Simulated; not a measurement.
Molecular dynamics, step by step

C2H8BNO, closed shell, CAM-B3LYP-D4/def2-SVP. Settings (timestep in fs, temperature in K; T counts 33 degrees of freedom):

```yaml
hamiltonian: {xc: {name: CAM-B3LYP}, dispersion: d4}
md: {n_steps: 40, timestep: 1.0, temperature: 300, ensemble: nvt_nose_hoover, seed: 665, initial_velocities: maxwell_boltzmann}
```

Start, the saddle point found with PBE0-D4 in triple zeta (not stationary at another level):

```
atom    x (Å)    y (Å)    z (Å)
  B1  -0.5402  -0.0731  -0.6130
  O2   0.1241  -1.0005   0.4816
  C3   1.3157  -0.5620   1.1264
  N4  -0.3147  -0.8749  -1.6658
  H5   0.2629  -1.5475  -0.4576
  C6  -1.1498   1.2800  -0.1330
  H7   2.0468  -0.2146   0.3908
  H8   1.0611   0.2521   1.8049
  H9   1.7291  -1.3925   1.6982
 H10  -0.6206  -0.7437  -2.6147
 H11  -1.5988   1.8285  -0.9622
 H12  -0.3934   1.9298   0.3195
 H13  -1.9222   1.1182   0.6249
```

```
step  time (fs)  potential energy less the start (meV)  kinetic energy (meV)  T (K)
   0       0.00                                    0.0                 426.6    300
   2       2.00                                  162.5                 277.2    195
   4       4.00                                  161.2                 270.2    190
   6       6.00                                  244.5                 190.5    134
   8       8.00                                  306.2                 133.0     94
  10      10.00                                  173.5                 257.1    181
  12      12.00                                  221.3                 215.9    152
  14      14.00                                  204.4                 231.4    163
  16      16.00                                  166.4                 268.0    189
  18      18.00                                  243.6                 197.9    139
  20      20.00                                  131.4                 305.7    215
  22      22.00                                   96.4                 339.7    239
  24      24.00                                  171.5                 273.3    192
  26      26.00                                   77.8                 358.8    252
  28      28.00                                  213.3                 233.9    164
  30      30.00                                  182.9                 262.3    185
  32      32.00                                  131.7                 308.8    217
  34      34.00                                  264.6                 189.0    133
  36      36.00                                  163.6                 279.5    197
  38      38.00                                  260.8                 191.4    135
  40      40.00                                  279.2                 175.6    123
```

Step 30, positions (Å) and forces (eV/Å):

```csv
atom,x,y,z,Fx,Fy,Fz
B1,-0.573,-0.086,-0.723,-0.028,0.177,0.015
O2,0.139,-0.992,0.530,0.507,0.585,0.648
C3,1.345,-0.557,1.210,0.116,-0.459,-1.434
N4,-0.340,-0.840,-1.778,-0.152,-0.372,0.932
H5,0.316,-1.695,-0.123,0.123,-0.347,-0.342
C6,-1.136,1.255,-0.115,-1.948,-0.337,-0.318
H7,2.154,-0.394,0.443,-0.524,-0.019,0.651
H8,1.112,0.372,1.719,-0.070,0.312,0.227
H9,1.661,-1.328,1.923,-0.049,0.003,0.087
H10,-0.860,-0.798,-2.632,-0.030,0.341,-0.613
H11,-1.824,1.809,-0.846,1.045,-0.556,0.898
H12,-0.345,1.882,0.231,1.116,1.033,-0.164
H13,-1.696,1.131,0.844,-0.107,-0.360,-0.585
```

Last step (40):

```
13
angstrom
B -0.5646 -0.0463 -0.7755
O 0.1494 -1.0106 0.5630
C 1.3416 -0.5532 1.2286
N -0.3691 -0.8254 -1.8023
H 0.3360 -1.7600 -0.0183
C -1.1179 1.2237 -0.0958
H 2.1813 -0.3971 0.4790
H 1.1403 0.4030 1.6993
H 1.6635 -1.2566 2.0104
H -0.9547 -0.7013 -2.6307
H -1.8001 1.7658 -0.8706
H -0.3434 1.9429 0.0129
H -1.7301 0.9835 0.8099
```

Hardware: 8 CPU threads of an Arm Neoverse V1, shared host. Wall time about 38 s.
